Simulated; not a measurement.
Molecular dynamics of C2H9AlO

The input (input.yaml):

```yaml
crystal:
  periodic: [false, false, false]
  atoms:
    - { symbol: Al, position_ang: [-1.314, -0.3238, 0.9275] }
    - { symbol: C, position_ang: [0.8271, -1.115, 1.1217] }
    - { symbol: H, position_ang: [-2.3267, -1.4015, 0.4928] }
    - { symbol: H, position_ang: [-1.7264, 0.6416, 2.056] }
    - { symbol: H, position_ang: [0.4364, -0.2225, 0.1202] }
    - { symbol: O, position_ang: [-0.1666, 0.583, -0.6823] }
    - { symbol: C, position_ang: [0.1994, 1.3323, -1.8001] }
    - { symbol: H, position_ang: [1.8678, -1.1497, 0.8004] }
    - { symbol: H, position_ang: [0.4628, -2.1486, 1.0978] }
    - { symbol: H, position_ang: [0.8429, -0.7976, 2.1719] }
    - { symbol: H, position_ang: [0.599, 0.6717, -2.5783] }
    - { symbol: H, position_ang: [0.9655, 2.0663, -1.5263] }
    - { symbol: H, position_ang: [-0.6673, 1.8637, -2.2014] }
magnetization:
  spin_polarized: true
basis:
  gaussian: { orbitals: "6-31G" }
hamiltonian:
  xc: pbe
  dispersion: d4
md:
  timestep: 0.5
  n_steps: 150
  ensemble: nve
  temperature: 300.0
  initial_velocities: maxwell_boltzmann
  seed: 277429
```

Run as:

```bash
$ dft run input.yaml --threads 1 --pin off --max-ram 2048MiB --backend cpu --events-out ev --progress --plain --runs-dir out
```

It starts from a rough guess of a transition structure, not a stationary point.

Output, in part (step lines, the closing report, with atoms numbered from 0):

```
md step     0: t =     0.00 fs  T =   300.0 K  F+E_penalty+E_count = -10852.17294755 eV  E_kin = 0.426558 eV  conserved = -10851.74638955 eV  (26 SCF iters)
md step     1: t =     0.50 fs  T =   288.9 K  F+E_penalty+E_count = -10852.15705315 eV  E_kin = 0.410821 eV  conserved = -10851.74623261 eV  (29 SCF iters)
md step     2: t =     1.00 fs  T =   275.0 K  F+E_penalty+E_count = -10852.13695311 eV  E_kin = 0.391047 eV  conserved = -10851.74590618 eV  (29 SCF iters)
md step     3: t =     1.50 fs  T =   261.6 K  F+E_penalty+E_count = -10852.11749613 eV  E_kin = 0.371937 eV  conserved = -10851.74555921 eV  (29 SCF iters)
md step     4: t =     2.00 fs  T =   252.2 K  F+E_penalty+E_count = -10852.10392885 eV  E_kin = 0.358602 eV  conserved = -10851.74532704 eV  (29 SCF iters)
md step     5: t =     2.50 fs  T =   249.3 K  F+E_penalty+E_count = -10852.09981210 eV  E_kin = 0.354533 eV  conserved = -10851.74527890 eV  (29 SCF iters)
md step     6: t =     3.00 fs  T =   253.5 K  F+E_penalty+E_count = -10852.10591509 eV  E_kin = 0.360511 eV  conserved = -10851.74540429 eV  (29 SCF iters)
md step     7: t =     3.50 fs  T =   263.5 K  F+E_penalty+E_count = -10852.12030745 eV  E_kin = 0.374668 eV  conserved = -10851.74563934 eV  (29 SCF iters)
[... lines left out ...]
Total energy: -10853.31483043 eV, -398.8519633771 hartree
Atom 0 at    -1.414994     0.012032     0.645097 Å, force     1.104608     0.356977    -2.172632 eV/Å
Atom 1 at     1.658911    -1.946896     1.811922 Å, force    -0.328091     0.292771    -1.345179 eV/Å
Atom 2 at    -1.933062    -1.466083     0.724571 Å, force    -0.186163    -0.583610    -0.314408 eV/Å
Atom 3 at    -1.521372     0.773289     1.981604 Å, force     0.035310     0.915340     0.792914 eV/Å
Atom 4 at     2.258045    -2.182528     0.870474 Å, force    -0.902748     0.346820     0.962241 eV/Å
Atom 5 at    -0.651076     0.546974    -0.931788 Å, force    -0.055877     0.651963     0.219021 eV/Å
Atom 6 at    -0.014889     1.656181    -1.826361 Å, force    -2.027030    -2.318909     1.162917 eV/Å
Atom 7 at     2.310812    -1.654691     2.591357 Å, force     1.406049     0.235885     1.160707 eV/Å
Atom 8 at     1.095170    -2.808785     2.176737 Å, force    -0.275503    -0.190695    -0.263590 eV/Å
Atom 9 at     1.001209    -1.042925     1.719345 Å, force     0.082331    -0.651059    -0.498258 eV/Å
Atom 10 at    -0.074548     1.213075    -2.853691 Å, force     0.224603     0.526857     0.554465 eV/Å
Atom 11 at     0.992327     1.770511    -1.453240 Å, force     0.652304     0.323136    -0.074326 eV/Å
Atom 12 at    -0.639811     2.557330    -1.716520 Å, force     0.270205     0.094523    -0.183873 eV/Å
Dipole moment:     0.184515     0.328730    -0.093879 e Å
```

The steps, from the saved trajectory:

| time (fs) | T (K) | potential energy less start (eV) | conserved less start (meV/atom) |
| --- | --- | --- | --- |
| 0.0 | 300 | 0.000 | 0.00 |
| 2.5 | 249 | 0.073 | 0.09 |
| 5.0 | 301 | -0.001 | 0.01 |
| 7.5 | 291 | 0.013 | 0.06 |
| 10.0 | 355 | -0.077 | 0.01 |
| 12.5 | 378 | -0.110 | 0.02 |
| 15.0 | 331 | -0.043 | 0.06 |
| 17.5 | 349 | -0.069 | 0.04 |
| 20.0 | 441 | -0.199 | 0.09 |
| 22.5 | 628 | -0.467 | -0.05 |
| 25.0 | 627 | -0.463 | 0.08 |
| 27.5 | 712 | -0.585 | 0.05 |
| 30.0 | 842 | -0.771 | 0.01 |
| 32.5 | 921 | -0.883 | -0.03 |
| 35.0 | 872 | -0.813 | 0.04 |
| 37.5 | 878 | -0.821 | 0.07 |
| 40.0 | 1021 | -1.026 | -0.05 |
| 42.5 | 1050 | -1.065 | 0.03 |
| 45.0 | 1053 | -1.071 | 0.01 |
| 47.5 | 1050 | -1.065 | 0.11 |
| 50.0 | 1261 | -1.366 | -0.03 |
| 52.5 | 1353 | -1.497 | 0.01 |
| 55.0 | 1311 | -1.438 | -0.04 |
| 57.5 | 1134 | -1.184 | 0.11 |
| 60.0 | 1166 | -1.230 | 0.04 |
| 62.5 | 1233 | -1.327 | -0.01 |
| 65.0 | 1183 | -1.255 | 0.01 |
| 67.5 | 1095 | -1.130 | 0.03 |
| 70.0 | 1008 | -1.005 | 0.11 |
| 72.5 | 1092 | -1.126 | -0.03 |
| 75.0 | 1104 | -1.142 | 0.10 |

The run went to its last step. The conserved energy stayed within 0.14 meV per atom of its start (net change 0.097 meV per atom), so the integration is sound. The system heated up, since it started high on the potential surface and ran downhill. A run of 0.075 ps of so small a system gives no equilibrium averages. The orbitals stay closed-shell, which can raise the energy where a bond breaks towards radicals; this wasn't checked here. Limits of this set-up: no polarisation functions.

The step under study would form Al1–O6, C2–H5 and break Al1–C2, H5–O6. These pairs go: Al1–O6 2.17 → 1.83 Å, C2–H5 1.40 → 1.14 Å, Al1–C2 2.29 → 3.83 Å, H5–O6 1.29 → 4.38 Å. In the last frame they stand as after the step (other bonds may differ from the relaxed reactants and products). It ends as CH4 + CH5AlO. Pairs count as bonded within 1.25 times the sum of covalent radii (0.12 Å more for H–H).

Last frame:

```xyz
13
Properties=species:S:1:pos:R:3
Al -1.415 0.012 0.645
C 1.659 -1.947 1.812
H -1.933 -1.466 0.725
H -1.521 0.773 1.982
H 2.258 -2.183 0.871
O -0.651 0.547 -0.932
C -0.015 1.656 -1.826
H 2.311 -1.655 2.591
H 1.095 -2.809 2.177
H 1.001 -1.043 1.719
H -0.074 1.213 -2.854
H 0.992 1.770 -1.453
H -0.640 2.557 -1.716
```

Run time: 7.7 min on 1 CPU thread of a shared host.
